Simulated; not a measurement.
Po VI, 79 electrons, occupied as [Xe] 4f14 5d10 6s1 (the NIST ground configuration).

All-electron calculation, scalar-relativistic Kohn-Sham, exchange-only LDA, spin-polarised, spherical densities, point nucleus; open shells are filled with parallel spins first (spin-orbit coupling, left out, can overturn this in heavy ions). Program: a radial shooting solver on a logarithmic mesh with Libxc functionals.

Energy parts (eV):
total: -603194.47
kinetic: 687029.29
electron-nucleus: -1506280.47
Hartree: 226418.48
exchange: -10361.77

Orbitals (lengths in bohr, moments of r in powers of bohr; <r^-3> diverges for s and p1/2; r(90%) holds 90 % of the orbital's charge):
orbital  occ.  eigenvalue (eV)   <1/r>      <r>  <r^-3>  r(90%)
1s up       1        -93270.89   105.3  0.01554       -  0.0285
1s down     1        -93270.84   105.3  0.01554       -  0.0285
2s up       1        -16878.25   24.74  0.06539       -   0.102
2s down     1        -16878.23   24.74  0.06539       -   0.102
2p up       3        -14406.54   21.53  0.05969   32560  0.0975
2p down     3        -14406.52   21.53  0.05969   32560  0.0975
3s up       1        -4136.243   9.161   0.1688       -   0.248
3s down     1        -4136.217   9.161   0.1688       -   0.248
3p up       3        -3432.898   8.237   0.1712    7622   0.256
3p down     3        -3432.872   8.237   0.1712    7622   0.256
3d up       5        -2737.357   7.717   0.1552   910.9   0.240
3d down     5        -2737.334   7.717   0.1552   910.9   0.240
4s up       1        -1001.983   3.960   0.3703       -   0.530
4s down     1        -1001.942   3.960   0.3703       -   0.530
4p up       3        -771.6007   3.545   0.3957    1903   0.573
4p down     3        -771.5546   3.545   0.3957    1903   0.573
4d up       5        -511.9232   3.192   0.4145   202.4   0.616
4d down     5        -511.8718   3.192   0.4145   202.5   0.616
4f up       7        -226.6527   2.815   0.4290   42.15   0.677
4f down     7        -226.5981   2.815   0.4289   42.15   0.677
5s up       1        -225.1141   1.699   0.8079       -    1.15
5s down     1        -225.0002   1.700   0.8075       -    1.15
5p up       3        -159.1533   1.460   0.9185   380.1    1.32
5p down     3        -158.9681   1.462   0.9170   381.1    1.32
5d up       5         -85.6815   1.136    1.152   28.53    1.71
5d down     5         -85.1938   1.143    1.144   28.92    1.69
6s up       1         -65.3401  0.7027    1.838       -    2.59
6s down     0         -63.8106  0.7077    1.830       -    2.58

The highest occupied level is 6s up at -65.340 eV. Spin moment in Bohr magnetons: 1.

Timing: the run behind this took 0.31 s of wall time on one thread (processor not recorded).
